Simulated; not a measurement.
Ideal-gas functions of BH$_{5}$OSSi, SMILES `BO[SiH2]S` at 600 K and 1 bar, from a frequency run at PBE0-D4/def2-TZVP.

Molar mass 92.0 g/mol, point group C1 (symmetry number 1), electronic degeneracy 1, moments of inertia 45.967, 213.969, 238.173 u Å². Harmonic wavenumbers (cm⁻¹, unscaled): 45, 169, 205, 229, 309, 514, 531, 737, 764, 807, 893, 935, 1022, 1059, 1226, 1382, 2247, 2266, 2540, 2639, 2709.

Use S(trans) = R[1.5 ln M + 2.5 ln T − 1.1517]; rotational temperatures θ = 24.2544 K / I; S(rot) = R[ln(√π/σ · √(T³/θAθBθC)) + 1.5]; for each mode x = 1.438777 ν̃/T, S = R[x/(eˣ − 1) − ln(1 − e⁻ˣ)] and H = RT x/(eˣ − 1); 1 cm⁻¹ = 0.0119627 kJ/mol; R = 8.31446 J/(mol·K).

Question: By hand: the entropy, in J/(mol·K).

Answer: Translation 179.8. Rotation: θ = 0.5276, 0.1134, 0.1018 K, giving 118.2. Vibration, mode by mode: 26.83, 15.88, 14.30, 13.40, 10.99, 7.08, 6.85, 4.58, 4.35, 4.01, 3.41, 3.15, 2.67, 2.49, 1.82, 1.35, 0.24, 0.23, 0.13, 0.11, 0.09, in all 124.0. Electronic 0.0. Sum 422.0 J/(mol·K).

Question: By hand: H − E and G − E in kJ/mol, counted from the electronic energy.

Answer: Zero-point energy ½ × 23228 × 0.0119627 = 138.9; thermal vibration 36.8; translation, rotation and pV give 4 RT = 20.0. H − E = 195.7 kJ/mol, and G − E = 195.7 − 600 × 422.0/1000 = -57.5 kJ/mol.

Vibration gives 29 % of the entropy, 26.8 J/(mol·K) of it from the mode under 150 cm⁻¹: soft modes count most, and the harmonic formula is weakest for them. The sum counts one conformer and one mirror image; others add a mixing term.

Wall-clock times of runs on this molecule (9 atoms): PBE0-D4/def2-TZVP relaxation, 58 s; PBE0-D4/def2-TZVP vibrational analysis, 2.5 min. They ran on 2 threads of Intel Xeon Platinum 8175M. The hosts were shared with other jobs. The program was a development build.
